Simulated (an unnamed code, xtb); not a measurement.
**C2H4ILi: 3 structures ranked**

3 gas-phase structures of C2H4ILi, found in a search over its isomers (lower ones may exist). Each was relaxed with GFN2-xTB:

A. `[Li][CH2]CI`, a singlet
B. a singlet given by its coordinates
C. a singlet given by its coordinates

C (Å):

```xyz
8

C     1.1756    0.3777   -0.6018
C     2.3847    0.8772   -0.7940
I     0.8714    4.0039    2.6095
Li    1.3540    2.2307    0.8796
H     0.3362    0.6705   -1.2132
H     0.9929   -0.4107    0.1121
H     2.5845    1.5991   -1.5707
H     3.2420    0.5184   -0.2455
```

Close contacts (Å): C1–C2 1.32, C1–Li4 2.38, C2–Li4 2.39, I3–Li4 2.52, C1–H5 1.08, C1–H6 1.08, C2–H7 1.08, C2–H8 1.08.

B (Å):

```
atom   x (Å)    y (Å)    z (Å)
   C  1.5523   0.5904  -0.7773
   C  1.2805   1.6716   0.2462
   I  3.3327   2.6076   0.7794
  Li  1.2459   1.4685   2.2001
   H  2.0701   0.9561  -1.6707
   H  0.5818   0.1993  -1.0920
   H  2.1325  -0.2351  -0.3615
   H  0.8491   2.5234  -0.2949
```

Close contacts (Å): C1–C2 1.51, C2–I3 2.32, C2–Li4 1.96, I3–Li4 2.77, C1–H5 1.10, C1–H6 1.09, C1–H7 1.09, C2–H8 1.10.

Estimate their order in r2SCAN-D4/def2-SVP energy at these geometries, lowest first.

Calculated order at r2SCAN-D4/def2-SVP: C (0.0), B (160.1), A (185.7) kJ/mol.

Energies above the lowest of each column, in kJ/mol; the last columns are at PBE-D3(BJ)/def2-SVP geometries:

```
structure  GFN2-xTB  HF/STO-3G  r2SCAN-D4/def2-SVP  PBE-D3(BJ)/def2-SVP  CCSD(T)/def2-TZVP
        C       0.0        0.0                 0.0                  0.0                0.0
        B     165.4      186.5               160.1                157.3              177.0
        A     188.5      322.3               185.7                180.5              212.1
```

Every level run on C puts it lowest or level with the lowest. Flexible structures stand in one conformer each, not always the lowest. Atoms past krypton carry core potentials in the def2 sets, without spin–orbit terms.

Programs: unnamed code, xtb 6.7.1.

Wall-clock times with 8 atoms in the input: unnamed code (15 runs), 0.22 to 37 s each. They ran on 2 threads of Arm Neoverse V2. The hosts were shared with other jobs. The unnamed code was a development build.
